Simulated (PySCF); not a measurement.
Someone meant to run R2SCAN/6-311G** (PySCF) on C$_{3}$H$_{3}$, doublet, geometry from GFN2-xTB.

The PySCF input:
```python
from pyscf import gto, scf, dft

mol = gto.M(
    atom='''
C     0.00115726    0.01003220    0.11038988
C     0.01388675    0.12038277    1.32463807
C    -0.01295680   -0.11232118   -1.23593195
H     0.02483153    0.21526197    2.36864642
H     0.90225786   -0.24555186   -1.78366465
H    -0.93961264   -0.07827287   -1.77955781
''',
    basis='6-311g**',
    spin=1,
    verbose=3,
)

mf = dft.RKS(mol)
mf.xc = 'r2scan'
mf.kernel()
mf.analyze()
```

It wrote (shortened):

```
converged SCF energy = -115.954240064318
**** MO energy ****
                Roothaan           | alpha              | beta
MO #1   energy= -10.0554753069137  | -10.0604156532139  | -10.0505349606135  occ= 2
MO #2   energy= -10.0458748491322  | -10.0459563290719  | -10.0457933691925  occ= 2
MO #3   energy= -10.0383400312975  | -10.0411051923723  | -10.0355748702226  occ= 2
MO #4   energy= -0.756141026236353 | -0.764519236761107 | -0.747762815711564 occ= 2
MO #5   energy= -0.66428934654234  | -0.676400748664078 | -0.652177944420616 occ= 2
MO #6   energy= -0.509482187650317 | -0.514257416699241 | -0.504706958601386 occ= 2
MO #7   energy= -0.44392493006464  | -0.447913232004607 | -0.439936628124708 occ= 2
MO #8   energy= -0.423308054284003 | -0.42701716760716  | -0.419598940960837 occ= 2
MO #9   energy= -0.303203882402158 | -0.32047304835744  | -0.285934739014795 occ= 2
MO #10  energy= -0.254991097208841 | -0.256967702085834 | -0.253014492331822 occ= 2
MO #11  energy= -0.155122508778273 | -0.194855681262725 | -0.115389298753389 occ= 1
MO #12  energy= 0.0094699353598422 | 0.00801922421250273 | 0.0109206465071509 occ= 0
MO #13  energy= 0.0752169456273029 | 0.0585514469032018 | 0.0918824331636028 occ= 0
MO #14  energy= 0.0824234925152521 | 0.0762431328511761 | 0.0886038521793451 occ= 0
MO #15  energy= 0.107756332224227  | 0.102870227060464  | 0.112642437388003  occ= 0
MO #16  energy= 0.155822548404473  | 0.151957809522409  | 0.159687287286529  occ= 0
MO #17  energy= 0.242584146490849  | 0.235041021134732  | 0.250127271846961  occ= 0
MO #18  energy= 0.265702795532718  | 0.261876371159931  | 0.269529219905517  occ= 0
MO #19  energy= 0.329919584726998  | 0.326518573455137  | 0.333320595998886  occ= 0
 ** Mulliken atomic charges  **
charge of    0C =     -0.00597
charge of    1C =     -0.20267
charge of    2C =     -0.26016
charge of    3H =      0.17560
charge of    4H =      0.14660
charge of    5H =      0.14660
Dipole moment(X, Y, Z, Debye): -0.00162, -0.01405, -0.15448
```

Question: Diagnose this run.

Answer: A restricted method was typed for an open shell. The run ends without an error, but with the result of another method (restricted open-shell): -115.95424 Eh against -115.95902 Eh for the correct input (3.00 kcal/mol). Signs: <S^2> 0.75 in place of 0.78. Mend: use the unrestricted one.
```diff
-mf = dft.RKS(mol)
+mf = dft.UKS(mol)
 mf.xc = 'r2scan'
```
